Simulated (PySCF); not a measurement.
C₃H₄ClF, SMILES C/C(F)=C\Cl.

Geometry optimised at PBE-D3(BJ)/def2-SVP.

Two levels are set side by side: TDDFT-PBE/def2-SVPD (PySCF) and TDDFT-B3LYP/def2-SVPD (PySCF). Vertical, same geometry. The lowest singlet is HOMO→LUMO+1 100 % with PBE and HOMO→LUMO+1 98 % with the other functional; states are paired by order. Differences are taken from unrounded values.

```csv
quantity,TDDFT-PBE
lowest singlet excitation (eV),5.63
lowest triplet excitation (TDA) (eV),3.99
first bright state (f over 0.05) (eV),6.21
its oscillator strength,0.28
```

Q: These are the TDDFT-PBE values. What does TDDFT-B3LYP give? (An estimate is asked for; the answer gives what the named calculation found.)

A: 
```tsv
quantity	TDDFT-B3LYP	TDDFT-PBE minus TDDFT-B3LYP
lowest singlet excitation (eV)	5.91	-0.28
lowest triplet excitation (TDA) (eV)	3.99	0.01
first bright state (f over 0.05) (eV)	6.51	-0.30
its oscillator strength	0.33	-0.05
```

Functionals without exact exchange tend to place singlet excitations lower, as here. Differences between two approximate levels are no errors against the true value.

Rough cost on one machine, each run with all the roots and properties that it gave: TDDFT-B3LYP against TDDFT-PBE about 3 times.
